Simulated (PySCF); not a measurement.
**`C=C(C)[C@H]1COC(=O)O1`, C$_{6}$H$_{8}$O$_{3}$**

Molfile (atoms numbered from 1):
```
C6H8O3
     RDKit          3D

 17 17  0  0  0  0  0  0  0  0999 V2000
    1.7476   -1.4745   -0.0000 C   0  0  0  0  0  0  0  0  0  0  0  0
    0.9553   -0.4197   -0.0954 C   0  0  0  0  0  0  0  0  0  0  0  0
    1.4080    0.9866    0.1363 C   0  0  0  0  0  0  0  0  0  0  0  0
   -0.5101   -0.5856   -0.4352 C   0  0  1  0  0  0  0  0  0  0  0  0
   -1.4299   -0.3797    0.7956 C   0  0  0  0  0  0  0  0  0  0  0  0
   -2.1205    0.8182    0.5120 O   0  0  0  0  0  0  0  0  0  0  0  0
   -1.8334    1.2417   -0.7333 C   0  0  0  0  0  0  0  0  0  0  0  0
   -2.2984    2.2099   -1.2346 O   0  0  0  0  0  0  0  0  0  0  0  0
   -0.9541    0.4251   -1.3297 O   0  0  0  0  0  0  0  0  0  0  0  0
    1.3952   -2.4743   -0.1867 H   0  0  0  0  0  0  0  0  0  0  0  0
    2.7841   -1.3741    0.2695 H   0  0  0  0  0  0  0  0  0  0  0  0
    0.7974    1.4726    0.8972 H   0  0  0  0  0  0  0  0  0  0  0  0
    1.3049    1.5610   -0.7840 H   0  0  0  0  0  0  0  0  0  0  0  0
    2.4472    1.0087    0.4500 H   0  0  0  0  0  0  0  0  0  0  0  0
   -0.6819   -1.5564   -0.9110 H   0  0  0  0  0  0  0  0  0  0  0  0
   -2.1547   -1.1901    0.9168 H   0  0  0  0  0  0  0  0  0  0  0  0
   -0.8636   -0.2573    1.7225 H   0  0  0  0  0  0  0  0  0  0  0  0
  1  2  2  0
  2  3  1  0
  2  4  1  0
  4  5  1  0
  5  6  1  0
  6  7  1  0
  7  8  2  0
  7  9  1  0
  9  4  1  0
  1 10  1  0
  1 11  1  0
  3 12  1  0
  3 13  1  0
  3 14  1  0
  4 15  1  6
  5 16  1  0
  5 17  1  0
M  END
```

Computed, not measured: GIAO PBE0/pcSseg-1 magnetisability, rotational g tensor and spin-rotation constants, non-relativistic, gas phase in PySCF. Geometry: GFN2-xTB.

Question: Give the nuclear spin-rotation constants along the inertial axes (H = +C I·J) beside the isotropic shieldings.

Answer: Rotational constants 3.4472, 1.2002, 1.0841 GHz. A star marks the isotopologue with that one atom substituted, in its own axes.
```tsv
atom	isotope	Caa (kHz)	Cbb (kHz)	Ccc (kHz)	mean (kHz)	σ (ppm)
H10	1H	-0.322	-0.013	-0.035	-0.123	26.5
H11	1H	0.071	-0.084	-0.091	-0.035	26.5
H12	1H	-0.235	-0.114	-0.037	-0.129	30.1
H13	1H	-0.268	-0.025	-0.092	-0.128	29.3
H14	1H	-0.056	-0.105	-0.097	-0.086	29.9
H15	1H	-0.313	-0.086	0.021	-0.126	26.8
H16	1H	-0.368	0.052	-0.094	-0.137	27.2
H17	1H	-0.257	-0.124	0.019	-0.121	27.7
C1	13C*	1.056	0.363	0.291	0.570	68.3
C2	13C*	1.354	0.421	0.336	0.704	31.1
C3	13C*	0.515	0.166	0.147	0.276	168.7
C4	13C*	0.758	0.276	0.280	0.438	105.7
C5	13C*	0.594	0.299	0.262	0.385	115.2
O6	17O*	-0.907	-0.162	-0.133	-0.401	183.6
C7	13C*	1.025	0.421	0.445	0.630	27.2
O8	17O*	-1.236	-0.344	-0.258	-0.613	36.1
O9	17O*	-0.650	-0.258	-0.163	-0.357	170.9
```
For the geometry as given, no vibrational averaging.

Timing: the PySCF run behind this (17 atoms in its input) took 28 s on one thread of AMD EPYC 9R45, with a peak memory of 0.95 GiB. The host was shared with other jobs, which can slow a run.
